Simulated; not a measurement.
**Two structures, one formula**

Two relaxed structures of CH3OSSi (charge +1), closed shell (PBE0-D4/def2-TZVP; forces vanish, vibrations not checked).

A:

```xyz
7
angstrom
Si -1.0392 0.1755 0.0506
C 0.3502 1.1656 0.1661
O 1.3330 0.2118 -0.4276
S 0.3521 -1.2162 -0.8062
H -2.5026 0.1739 0.1552
H 0.7868 2.1158 0.4296
H 2.0319 -0.0367 0.2131
```

B:

```
7
angstrom
Si -1.1908 0.0145 0.6349
C 0.3329 0.9377 0.1933
O 1.2357 0.0633 -0.2475
S 0.2927 -1.2228 -0.7600
H -2.2537 0.4520 -0.3150
H 0.7701 1.9104 0.4163
H 0.8132 -2.1551 0.0780
```

Computed with an electronic-structure code (basis: def2-TZVPP); correlated methods freeze the cores. B3LYP uses VWN-RPA correlation.

(1) Which structure is lower at CCSD(T), and by how much? (An estimate is asked for; the value comes from the calculation.)

T1 diagnostic: at most 0.030. The T1 diagnostic is large here, which may signal multireference character or strong orbital relaxation, so CCSD(T) is less sure. The restricted Hartree–Fock reference is unstable towards an unrestricted one at one or more of these structures.

## Answers

(1) By the calculation: B, by 38.5 kJ/mol (electronic energy, against the other). By their contacts, A is CH₃OSSi ([CH]1[OH][S][SiH]1), total charge +1 and B is CH₃OSSi ([CH]1[O][SH][SiH]1), total charge +1.

All methods give the same order:

| method | E(B) − E(A) (kJ/mol) |
| --- | --- |
| PBE-D4 | -61.3 |
| r2SCAN-D4 | -54.1 |
| PBE0-D4 | -46.1 |
| B3LYP-D4 | -49.4 |
| wB97M-V | -33.7 |
| HF | -26.6 |
| MP2 | -21.9 |
| CCSD | -30.6 |
| CCSD(T) | -38.5 |

Labels in which every atom is bracketed show which atoms are joined, not bond orders.

For scale, one of the runs: CCSD(T)/def2-TZVPP, 188 basis functions, launched by `dft run in.yaml --threads 2 --pin off --events-out ev --progress --plain --max-ram 4352MiB`. The run took 41 s on 2 CPU threads of an AMD EPYC 7R13 (shared host), with 1.9 GiB of host memory at its peak.
